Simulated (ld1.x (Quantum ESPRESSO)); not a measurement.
## Logarithmic derivatives: americium, ultrasoft

```json
{
  "Element": "Am (Z = 95)",
  "Generator": "ld1.x (Quantum ESPRESSO) 7.5",
  "Type": "ultrasoft",
  "Functional": "PBE",
  "Relativity": "scalar-relativistic",
  "Frozen core": "[Xe] 4f14 5d10",
  "Valence charge": "17",
  "Reference configuration": "5f7 6s2 6p6 6d0 7s2 7p0",
  "Partial waves": "6s (bound): rcut 2.35, rcutus 2.50 bohr; 7s (bound): rcut 2.35, rcutus 2.50 bohr; 6p (bound): rcut 2.60, rcutus 3.10 bohr; 7p (bound, empty): rcut 2.60, rcutus 3.10 bohr; 6d (bound, empty): rcut 3.30, rcutus 4.35 bohr; 6d channel at 1.4 Ry: rcut 3.30, rcutus 4.35 bohr; 5f (bound): rcut 0.95, rcutus 1.20 bohr; 5f channel at 0.85 Ry: rcut 0.95, rcutus 1.20 bohr",
  "Local potential": "all-electron potential smoothed inside 3.40 bohr (lloc = -2)",
  "Core correction": "Bessel-smoothed model core inside 0.70 bohr",
  "Augmentation charge": "PSQ, inside the norm-conserving radii"
}
```

The phase is arctan(r·u′/u) with u = r·R(r), unwrapped; energies in Ry, scanned from -6 to 5 Ry. A pole is an energy at which the radial function vanishes at the test radius. The pseudo phase is shifted by a multiple of π to meet the all-electron one at the reference energy, and phase errors are pseudo minus all-electron; the curves can meet again beyond the range given. Levels narrower than the energy grid can be missing from the lists of poles.

```tsv
channel	radius (bohr)	reference energy (Ry)	poles, all-electron	poles, pseudo	unbroken range about the reference energy with phases within 0.05 rad	phase error 1 Ry above the reference energy (rad)
s	4.72	-0.28	0.08, 2.62	0.08, 2.63	below 4.2	+0.001
p	4.72	-0.07	-1.67, 0.77, 3.63	-1.67, 0.77, 3.51	below 1.8	-0.001
d	4.72	-0.09	0.09, 1.97	0.12, 2.14, 4.04	-0.2 to 0.2	+0.475
f	4.72	-0.19	-0.18, 1.47, 3.87	-0.18, 1.47, 4.01	below 2.4	+0.000
```

Phases in the f channel:

```csv
E (Ry),all-electron,pseudo
-6.00,1.486,1.486
-5.74,1.484,1.484
-5.48,1.482,1.482
-5.22,1.480,1.480
-4.96,1.478,1.478
-4.70,1.476,1.476
-4.44,1.473,1.473
-4.18,1.470,1.470
-3.92,1.467,1.467
-3.66,1.464,1.464
-3.40,1.460,1.460
-3.14,1.456,1.456
-2.88,1.451,1.451
-2.62,1.446,1.446
-2.36,1.440,1.440
-2.10,1.433,1.433
-1.84,1.425,1.425
-1.58,1.415,1.415
-1.32,1.403,1.403
-1.06,1.388,1.388
-0.80,1.367,1.367
-0.54,1.337,1.337
-0.28,1.270,1.270
-0.02,-1.880,-1.880
0.24,-2.030,-2.030
0.50,-2.492,-2.492
0.76,-3.943,-3.943
1.02,-4.482,-4.482
1.28,-4.645,-4.644
1.54,-4.734,-4.733
1.80,-4.810,-4.809
2.06,-4.913,-4.908
2.32,-5.174,-5.141
2.58,-6.710,-6.477
2.84,-7.548,-7.503
3.10,-7.709,-7.688
3.36,-7.779,-7.764
3.62,-7.822,-7.808
3.88,-7.855,-7.840
4.14,-7.884,-7.867
4.40,-7.916,-7.893
4.66,-7.957,-7.921
4.92,-8.022,-7.957
```

Cost: the calculation behind this took 2.2 s of wall time on one thread (processor not recorded).
